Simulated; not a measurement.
Reactions of AlH3S (`[AlH2][SH]`).

Computed with an electronic-structure code on PBE0-D4/def2-TZVP structures; ΔE is electronic, products minus reactants. CBS: MP2 limit from def2 TZ/QZ plus the TZ coupled-cluster correction, frozen cores. This one scheme is used for every species. For Br outer-core shells are correlated without core-valence functions, which leaves a few kJ/mol of doubt a bond. Scalar relativity is left out up to krypton. One conformer a species, not always the lowest.

```
                                                      reaction  HF/CBS(def2) (kJ/mol)  CCSD(T)/CBS(def2) (kJ/mol)
`[AlH2][SH]` + `O[SiH2][AlH2]` → `[AlH2][O][SiH2][AlH2]` + H₂S                    -53                         -40
                  `[AlH2][SH]` + `CBC` → `C[B](C)[AlH2]` + H₂S                    173                         162
          `[AlH2][SH]` + `CC1=CC1` → `CC1=[C]([AlH2])C1` + H₂S                     77                          76
       `[AlH2][SH]` + `[NH2][AlH2]` → `[NH2][AlH][AlH2]` + H₂S                    126                         121
    `[AlH2][SH]` + `O[SiH](O)Br` → `O[SiH](Br)[O][AlH2]` + H₂S                    -59                         -46
             `[AlH2][SH]` + `NB(O)F` → `OB(F)[NH][AlH2]` + H₂S                     16                          17
```

Largest T1 diagnostic: 0.013, for `[AlH2][O][SiH2][AlH2]`.

Wall-clock times of runs on species here (3 to 12 atoms): PBE0-D4/def2-TZVP relaxation (14 runs), 0.6 to 88 s each; PBE0-D4/def2-TZVP vibrational analysis (12 runs), 2.9 s to 3.7 min each. They ran on 2 to 4 threads of various Arm Neoverse processors (where recorded). Some hosts were shared, and the program was a development build.
